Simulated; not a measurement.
The gradient vanishes at this geometry of WH5 (point group D5h).

```xyz
6

W      0.0000     0.0000     0.0000
H      1.7581     0.0000     0.0000
H      0.5433     1.6720     0.0000
H     -1.4223     1.0334     0.0000
H     -1.4223    -1.0334     0.0000
H      0.5433    -1.6720     0.0000
```
Charge 0, spin multiplicity 2.

**Question.** A frequency calculation with CCSD(T)/def2-TZVP with def2 ECPs, unrestricted, no frozen orbitals as run follows. What does it show?

**Answer.** Saddle of order 3, 1417i, 1207i, 1207i cm⁻¹. Modes (cm⁻¹): 1417i, 1207i, 1207i, 622, 622, 932 (the lowest ones). The lowest imaginary mode moves mainly H2, H3, H4, H5, H6. Stepping along it and relaxing lowers the energy by 51.3 kcal/mol: the bonds are kept, in a shape that is five-coordinate with largest angles of 120° and 120° (that point against this one: H–W 1.68 against 1.76 Å; sorted bond angles differing by up to 24°, perhaps another electronic state), and the point group is then C5v (minimum). Another start of this set ends 11.4 kcal/mol lower than the final point (five-coordinate with largest angles of 124° and 122°; that end against this one: sorted bond angles differing by up to 39°; C2v). At the final point <S²> of the reference = 0.78. Frozen orbitals beyond the core potentials: 0. Spin–orbit coupling is left out, which matters for heavy atoms. The multiplicity was held at 2; other spin states were not compared, and one may lie lower.
